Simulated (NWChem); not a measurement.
# GaH$_{3}$OCl$_{2}$; SMILES of its parts O.[Cl][GaH][Cl]

```xyz
7

Ga     0.1936     0.0001     0.5754
H      0.3991     0.0013     2.1168
Cl    -0.4133     1.8401    -0.4711
Cl    -0.4216    -1.8388    -0.4680
O      2.1295    -0.0048    -0.3150
H      2.1306    -0.7865    -0.9006
H      2.1347     0.7775    -0.8999
```
Atoms are numbered in this order, from 1.

Level: B3LYP/6-31G* (spherical d) (NWChem), optimised geometry, unscaled harmonic frequencies. B3LYP is NWChem's, with the RPA form of VWN correlation.

| frequency (cm⁻¹) | IR intensity (km/mol) |
|---|---|
| 121 | 8.0 |
| 122 | 0.1 |
| 154 | 28.7 |
| 217 | 50.7 |
| 316 | 25.1 |
| 374 | 19.0 |
| 388 | 112.3 |
| 526 | 1.4 |
| 574 | 62.2 |
| 630 | 449.2 |
| 696 | 56.2 |
| 1675 | 91.2 |
| 2013 | 97.4 |
| 3644 | 49.4 |
| 3747 | 131.3 |

```yaml
zero_point_energy: 21.7 kcal/mol
thermal correction to the enthalpy at 298.15 K (with zero-point energy): 26.8 kcal/mol
heat capacity Cv: 22.3 cal/(mol K)
entropy at 298.15 K and 1 atm (symmetry number 1): 84.9 cal/(mol K)
dipole_moment: 3.81 D
```

Rigid rotor and harmonic oscillator.
